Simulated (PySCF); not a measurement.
Lowest singlet excitation (eV) of eight silicon and germanium compounds: TDA-PBE beside TDA-PBE0, computed with PySCF for isolated molecules in the bases named; differences from unrounded values. The eight are the first of their class met in an unordered collection, after screening for sound electronic states; none was chosen by its value. Each molecule has one DFT geometry for both levels.

```
molecule                                                       basis  TDA-PBE0  TDA-PBE  difference
---------------------------------------------------------  ---------  --------  -------  ----------
N-dimethylsilylethanamine (C4H13NSi), SMILES CCN[SiH](C)C  def2-SVPD      5.81     4.99       -0.82
C₂H₁₁NSi₃, SMILES [SiH3]N1[SiH2]CC[SiH2]1                  def2-SVPD      6.00     5.33       -0.67
BrH5N2OSi, SMILES N[Si](N)(O)Br                            def2-SVPD      6.63     5.71       -0.93
C2H9FOSi2, SMILES C(C[SiH2][SiH2]F)O                       def2-SVPD      6.55      ___         ___
C2H9FSi2, SMILES [Si@@H](F)(C)C[SiH3]                      def2-SVPD      7.87     7.10       -0.77
Si(H)(F)(vinyl)(OH) (C2H5FOSi), SMILES C([SiH](O)F)=C      def2-SVPD      6.45      ___         ___
CH9FOSi3, SMILES C[SiH2]O[Si@H](F)[SiH3]                   def2-SVPD      6.61     5.97       -0.64
CH7FOSi2, SMILES O[Si@@H](F)C[SiH3]                        def2-SVPD      7.78      ___         ___
```

Fill in the missing entries. (The exact figures need the calculation; the answer reports its results.)


- CH7FOSi2, SMILES O[Si@@H](F)C[SiH3], TDA-PBE: 6.86
- CH7FOSi2, SMILES O[Si@@H](F)C[SiH3], difference: -0.93
- Si(H)(F)(vinyl)(OH) (C2H5FOSi), SMILES C([SiH](O)F)=C, TDA-PBE: 5.83
- Si(H)(F)(vinyl)(OH) (C2H5FOSi), SMILES C([SiH](O)F)=C, difference: -0.62
- C2H9FOSi2, SMILES C(C[SiH2][SiH2]F)O, TDA-PBE: 5.80
- C2H9FOSi2, SMILES C(C[SiH2][SiH2]F)O, difference: -0.75

TDA-PBE lies below TDA-PBE0 in 8 and above it in 0 of the eight; the mean signed difference is -0.77 and the largest -0.93 eV.
